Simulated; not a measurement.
Values are calculated unless marked as measured or tabulated.
Question: Ionisation of neutral radon, [Rn], to Rn+, [Hg] 6p5, under several functionals. Dirac Kohn-Sham, spin-unpolarised, spherical densities, point nucleus; open shells are shared between the two j in proportion to 2j + 1; a radial shooting solver on a logarithmic mesh with Libxc functionals. Known Delta-SCF values: exchange-only LDA 10.987 eV. What does XLYP give, and what is its highest occupied eigenvalue?

Answer: 11.860 eV by Delta-SCF; the 6p3/2 eigenvalue is -6.645 eV. NIST: 10.749 eV (measured).

Beside tabulated values, note that spin-unpolarised runs miss the spin-polarisation part of the exchange energy of open shells.

Time and hardware: 18 timed runs behind this took 0.24 to 0.27 s of wall time each (median 0.25 s), on one thread (processor not recorded).
